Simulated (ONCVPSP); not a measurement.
# How hard is this palladium (Pd) ONCV potential?

ONCVPSP 4.0.1 input, shortened (lines: element, Z, core and valence counts, functional; n l f; lmax; l rc ep ncon nbas qcut; lloc lpopt rc5 dvloc0; l nproj debl; icmod fcfact rcfact), LDA (Perdew-Wang 92), fully relativistic:

```
  Pd 46.00    6    3  -001012      upf
    1    0    2.00
    2    0    2.00
    2    1    6.00
    3    0    2.00
    3    1    6.00
    3    2   10.00
    4    0    2.00
    4    1    6.00
    4    2   10.00
    2
    0    1.50    0.00    3    6    6.40
    1    1.35    0.00    4    8    9.40
    2    1.80    0.00    4    9    9.30
    4    5    1.00    4.00
    0    2    3.90
    1    2    2.50
    2    2    1.50
    3    4.25    1.65
```

Open shells are filled in proportion to 2j + 1.

Problem. For each optimised wave give the share of its norm inside rc, the residual kinetic energy above qcut (Ha) and the cutoffs (Ha) for errors of 10, 1, 0.1 and 0.01 mHa per electron.

Solution.

| wave | norm inside rc | residual KE | 10 mHa | 1 mHa | 0.1 mHa | 0.01 mHa |
| --- | --- | --- | --- | --- | --- | --- |
| 4s | 0.941 | 1.4e-04 | 9.8 | 16.5 | 25.2 | 68.7 |
| s projector 2 | 0.051 | 1.7e-04 | 5.9 | 16.4 | 23.6 | 56.2 |
| 4p j=3/2 | 0.801 | 9.4e-06 | 14.8 | 31.5 | 38.0 | 44.5 |
| p projector 2 j=3/2 | 0.086 | 8.8e-06 | 11.9 | 29.2 | 37.5 | 44.0 |
| 4p j=1/2 | 0.826 | 8.8e-06 | 14.1 | 30.6 | 37.7 | 44.3 |
| p projector 2 j=1/2 | 0.084 | 9.4e-06 | 12.4 | 28.4 | 37.4 | 44.2 |
| 4d j=5/2 | 0.689 | 7.0e-08 | 21.3 | 27.1 | 32.0 | 36.2 |
| d projector 2 j=5/2 | 0.079 | 5.4e-08 | 18.9 | 25.7 | 31.4 | 36.0 |
| 4d j=3/2 | 0.705 | 6.1e-08 | 21.5 | 27.4 | 32.3 | 36.4 |
| d projector 2 j=3/2 | 0.079 | 6.1e-08 | 19.1 | 25.9 | 31.6 | 36.2 |

The occupied waves need 32 Ha and 38 Ha for 1 and 0.1 mHa. 1 of 4 tests not solved or not reliable.

Cost: the ONCVPSP run behind this took 7 s of wall time on one thread (processor not recorded).
